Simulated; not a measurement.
All-electron atom: Nb+ in [Kr] 4d4.

Method: Dirac Kohn-Sham, HCTH/407, spin-unpolarised, spherical densities, point nucleus; open shells are shared between the two j in proportion to 2j + 1; computed with a radial shooting solver on a logarithmic mesh with Libxc functionals.

Energy parts (hartree):
part                       energy
total                 -3822.35426
kinetic                3956.18679
electron-nucleus      -9221.13337
Hartree                1563.99834
exchange-correlation   -121.40602

Orbitals (lengths in bohr, moments of r in powers of bohr):
orbital  occ.  eigenvalue (hartree)      <r>      <r^4>
1s1/2       2             -690.8771  0.03611  8.002e-06
2s1/2       2             -96.98674   0.1577   0.001491
2p1/2       2             -89.09199   0.1346  0.0009937
2p3/2       4             -85.57153   0.1390   0.001106
3s1/2       2             -16.42207   0.4426    0.07837
3p1/2       2             -13.43892   0.4379    0.08193
3p3/2       4             -12.86679   0.4483    0.08970
3d3/2       4              -7.58922   0.4295    0.09698
3d5/2       6              -7.48220   0.4330    0.09991
4s1/2       2              -2.39676    1.159      3.532
4p1/2       2              -1.57377    1.279      5.646
4p3/2       4              -1.49665    1.310      6.225
4d3/2     1.6              -0.35198    2.027      55.18
4d5/2     2.4              -0.34565    2.051      57.98
5s1/2       0              -0.34690    3.473      285.1
5p1/2       0              -0.22232    4.309      658.1
5p3/2       0              -0.21709    4.385      701.2

The highest occupied level is 4d5/2 at -9.406 eV. The configuration is held as typed, so some empty levels lie below it. Summed over all electrons, <r^2> = 39.55 bohr^2, which gives a Langevin (diamagnetic) susceptibility term of -31.3 x 10^-6 cm^3/mol.

Time and hardware: the run behind this took 0.17 s of wall time on one thread (processor not recorded).
